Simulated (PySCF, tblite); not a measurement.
Isomers of C5H12OSi, one GFN2-xTB conformer each. Single-point energies are computed at PBE0/pcSseg-1 (PySCF, gas phase, no added dispersion term), electronic only.

```csv
SMILES,GFN2-xTB relative energy (kJ/mol)
CC(C)[C@H]([SiH3])C=O,107.4
C=CCCC[SiH2]O,29.0
CCCO[C@@H]1C[SiH2]1,231.1
CC/C=C/CO[SiH3],0.0
CC[C@H]1C[Si@H](O)C1,1.3
```

Conformers: `[CH3:1][CH:2]([CH3:3])[C@H:4]([SiH3:5])[CH:6]=[O:7]` with C1–C2–C4–Si5 -178°, C2–C4–C6–O7 -149°; `[CH2:1]=[CH:2][CH2:3][CH2:4][CH2:5][SiH2:6][OH:7]` with C1–C2–C3–C4 123°, C2–C3–C4–C5 -62°, C3–C4–C5–Si6 -64°, C4–C5–Si6–O7 -167°, C5–Si6–O7–H 52°; `[CH3:1][CH2:2][CH2:3][O:4][C@@H:5]1[CH2:6][SiH2:7]1` with C1–C2–C3–O4 176°, C2–C3–O4–C5 178°, C3–O4–C5–C6 -77°; `[CH3:1][CH2:2]/[CH:3]=[CH:4]/[CH2:5][O:6][SiH3:7]` with C1–C2–C3–C4 -119°, C3–C4–C5–O6 -126°, C4–C5–O6–Si7 180°; `[CH3:1][CH2:2][C@H:3]1[CH2:4][Si@H:5]([OH:6])[CH2:7]1` with C1–C2–C3–C4 178°, C4–Si5–O6–H -45°.

Question: What does PBE0/pcSseg-1 give for the same structures?

Answer: 
```
               SMILES  PBE0/pcSseg-1 E (Eh)  PBE0/pcSseg-1 (kJ/mol)  GFN2-xTB (kJ/mol)  point group
 CC[C@H]1C[Si@H](O)C1            -562.01365                     0.0                1.3           C1
        C=CCCC[SiH2]O            -561.99427                    50.9               29.0           C1
      CC/C=C/CO[SiH3]            -561.97146                   110.8                0.0           C1
CC(C)[C@H]([SiH3])C=O            -561.96714                   122.1              107.4           C1
  CCCO[C@@H]1C[SiH2]1            -561.91919                   248.0              231.1           C1
```

GFN2-xTB puts CC/C=C/CO[SiH3] lowest instead; measured from each level's own lowest isomer, the values differ by up to 110.8 kJ/mol (CC/C=C/CO[SiH3]: 0.0 against 110.8). As drawn, the lowest has a four-membered ring, an O–H bond and an Si–O bond, which the highest lacks; the highest has a three-membered ring, which the lowest lacks.

Question: Which frontier levels, dipoles and rotational constants go with these structures?

Answer: 
```csv
SMILES,"HOMO (eV, PBE0/pcSseg-1)",LUMO (eV),dipole (D),"A, B, C (MHz)"
CC[C@H]1C[Si@H](O)C1,-7.50,1.00,1.50,"5829, 1085, 1011"
C=CCCC[SiH2]O,-7.48,0.40,1.98,"3548, 1091, 944.1"
CC/C=C/CO[SiH3],-7.30,0.17,1.14,"7414, 646.3, 621.3"
CC(C)[C@H]([SiH3])C=O,-7.24,-0.79,3.09,"2356, 1788, 1089"
CCCO[C@@H]1C[SiH2]1,-6.78,0.35,0.95,"7667, 808.6, 778.2"
```

Question: What happens when harmonic zero-point energies from GFN2-xTB frequencies are added?

Answer: 
```tsv
SMILES	ZPE (kJ/mol)	electronic (kJ/mol)	with ZPE (kJ/mol)
CC[C@H]1C[Si@H](O)C1	419.2	0.0	0.0
C=CCCC[SiH2]O	407.6	50.9	39.2
CC/C=C/CO[SiH3]	402.3	110.8	93.8
CC(C)[C@H]([SiH3])C=O	402.1	122.1	105.0
CCCO[C@@H]1C[SiH2]1	409.2	248.0	237.9
```

The zero-point energies span 17.1 kJ/mol. The order is unchanged.

Wall times with 19 atoms in the input: PBE0/pcSseg-1 NMR shielding in PySCF (5 runs), 23 s to 1.9 min each. They ran on one thread of various Arm Neoverse and Intel Xeon processors. The hosts were shared with other jobs, which can slow a run.
